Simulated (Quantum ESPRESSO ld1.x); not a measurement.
The numbers below are computed, except where a source is named.
Species: Pa4+. Configuration: [Hg] 5f1 6p5.5 6f0.5 (fractional occupations, a model configuration).

Code: ld1.x of Quantum ESPRESSO 7.5. Model: scalar-relativistic Kohn-Sham, PBEsol, spin-unpolarised, spherical densities, point nucleus.

Energy parts (eV):
| part | energy |
|---|---|
| total | -740040.0 |
| kinetic | 867473.4 |
| electron-nucleus | -1867563.7 |
| Hartree | 272421.5 |
| exchange-correlation | -12371.3 |

Orbitals (lengths in bohr, moments of r in powers of bohr; r(max) is where P^2 peaks; r(90%) holds 90 % of the orbital's charge):
orbital  occ.  eigenvalue (eV)   <1/r>      <r^2>  r(90%)  r(max)
1s          2          -113060   120.6  0.0002695  0.0256  0.0083
2s          2         -21084.9   28.40   0.004035  0.0909   0.049
2p          6         -17579.8   23.81   0.003592  0.0885   0.042
3s          2         -5334.06   10.47    0.02585   0.221   0.139
3p          6         -4358.88   9.179    0.02764   0.231   0.141
3d         10         -3501.05   8.529    0.02299   0.217   0.116
4s          2         -1379.73   4.564     0.1198   0.466   0.309
4p          6         -1061.17   4.022     0.1396   0.506   0.329
4d         10         -736.592   3.633     0.1527   0.539   0.335
4f         14         -390.712   3.287     0.1538   0.562   0.290
5s          2         -336.113   2.049     0.5184   0.961   0.645
5p          6         -238.165   1.769     0.6595    1.09   0.715
5d         10         -134.033   1.464     0.9231    1.31   0.813
5f          1         -40.9526  0.9533      2.202    2.13    1.08
6s          2         -84.3556  0.8963      2.403    2.07    1.37
6p        5.5         -59.2668  0.7387      3.410    2.48    1.60
6d          0         -34.0636  0.5445      6.138    3.37    2.09
6f        0.5         -16.4577  0.3144      18.90    5.91    3.78
7s          0         -31.2028  0.4201      10.41    4.29    2.90
7p          0         -24.2231  0.3470      15.02    5.14    3.52
7f          0          -9.9496  0.1954      57.28    10.1    7.40

The highest occupied level is 6f at -16.458 eV. The configuration is held as typed, so some empty levels lie below it. Summed over all electrons, <r^2> = 54.67 bohr^2, which gives a Langevin (diamagnetic) susceptibility term of -43.3 x 10^-6 cm^3/mol. The density falls to 0.001 e/bohr^3 at r = 3.90 bohr.

Cost: the run behind this took 1.1 s of wall time on one thread (processor not recorded).
